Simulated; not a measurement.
A set of 12 reactions (ligand exchange), with CCSD(T)/CBS values in kJ/mol:

```csv
reaction,ΔE
`[AlH2][SiH2][SiH2][SiH3]` + `[CH2]1[NH][AlH]1` → `[SiH3][SiH2][N]1[CH2][AlH]1` + `[AlH2][SiH3]`,-38.6
`F[SiH](F)[SiH3]` + `O[Si]O` → `O[Si]O[SiH3]` + `F[SiH2]F`,-108.8
`O[SiH](F)[SiH2]Cl` + `C=N` → `C=N[SiH](O)F` + `[SiH3]Cl`,-67.9
`[AlH2][CH2]Cl` + `C[SiH2]N` → `C[SiH2][NH][AlH2]` + `CCl`,-121.5
`C[Si]SC` + NH₃ → `C[Si]N` + CH₃SH,10.4
`N[SiH2][SiH](O)F` + `[OH][GeH3]` → `O[SiH](F)[O][GeH3]` + `N[SiH3]`,-160.3
`C[SiH2][SiH](O)Cl` + `N[SiH](O)F` → `O[Si@H](F)N[Si@H](O)Cl` + `C[SiH3]`,-90.4
`CN([SiH3])CF` + `[SiH3]OCS` → `[SiH3]OCS[SiH3]` + `CNCF`,-15.8
`CC(=N)C[SiH3]` + `S[SiH2]Cl` → `[SiH3]S[SiH2]Cl` + `CC(C)=N`,-67.4
`BB(C)C[SiH3]` + `ClC[TeH]` → `[SiH3][Te]CCl` + `BB(C)C`,-48.5
`[SiH3]N[SiH2][SiH2]Cl` + `ClC[TeH]` → `[SiH3][Te]CCl` + `N[SiH2][SiH2]Cl`,-6.1
`O[SiH2][CH2][SnH3]` + HBr → `[Br][SnH3]` + `C[SiH2]O`,-111.9
```

Calculated with an electronic-structure code (gas phase, PBE0-D4/def2-TZVP geometries, no zero-point term in ΔE). CCSD(T)/CBS is the MP2 limit (def2-TZVPP, def2-QZVPP) plus CCSD(T) − MP2 in def2-TZVPP, frozen cores. This one scheme is used for every species. DFT in def2-TZVPP. def2 core potentials past Kr. For Br, Ge, Sn, Te outer-core shells are correlated without core-valence functions, which leaves a few kJ/mol of doubt a bond. Scalar relativity is left out up to krypton. One conformer a species, not always the lowest. Close contacts that the SMILES don't draw, and that count in the energies: H···Al 2.01 Å in `[AlH2][SiH2][SiH2][SiH3]`.

Problem. Give the mean, mean absolute and largest difference (level minus CCSD(T)/CBS, kJ/mol) for: PBE-D4, ωB97X-V, ωB97M-V, B2PLYP, PBE, MP2/def2-TZVPP, SCS-MP2/def2-TZVPP, CCSD/def2-TZVPP, HF/def2-QZVPP, MP2/def2-QZVPP, SCS-MP2/def2-QZVPP, HF/CBS(def2), MP2/CBS(def2), CCSD/CBS(def2). (Estimate.)

Solution. The calculation gave: 
```tsv
level	mean	mean absolute	largest
PBE-D4	10.2	13.8	33.8
ωB97X-V	1.0	3.4	-7.0
ωB97M-V	-0.4	2.7	-5.2
B2PLYP	-2.9	3.6	-11.2
PBE	9.1	14.3	33.1
MP2/def2-TZVPP	-3.4	5.0	-11.1
SCS-MP2/def2-TZVPP	-4.7	7.3	-17.1
CCSD/def2-TZVPP	-1.3	5.3	-9.2
HF/def2-QZVPP	-15.5	18.0	-45.3
MP2/def2-QZVPP	-3.9	4.8	-10.9
SCS-MP2/def2-QZVPP	-5.3	6.2	-15.9
HF/CBS(def2)	-15.5	18.1	-45.5
MP2/CBS(def2)	-3.9	4.7	-9.2
CCSD/CBS(def2)	-1.9	2.4	-6.0
```

The largest T1 diagnostic in the set is 0.015, for `O[Si]O` (customary mark 0.02).

CCSD(T)/CBS is a level of theory with its own doubt, and the functionals carry their triple-zeta basis error, so these figures describe this set and don't rank the functionals.

Wall-clock times of runs on species here (2 to 15 atoms): PBE-D4/def2-TZVPP single point (46 runs), 0.4 to 8 s each on 2 to 4 threads, plus one NVIDIA H100 GPU for one of the runs; B97M-V/def2-TZVPP single point (36 runs), 0.9 to 19 s each on 2 to 4 threads; MP2/def2-QZVPP single point (30 runs), 7.5 to 62 s each on 2 to 4 threads, plus one NVIDIA H100 GPU for one of the runs; PBE0-D4/def2-TZVP vibrational analysis (36 runs), 3.5 s to 5.1 min each on 2 to 4 threads. They ran on various AMD EPYC, Arm Neoverse and Intel Xeon processors (where recorded). Some hosts and some GPUs were shared with other jobs. The program was a development build.
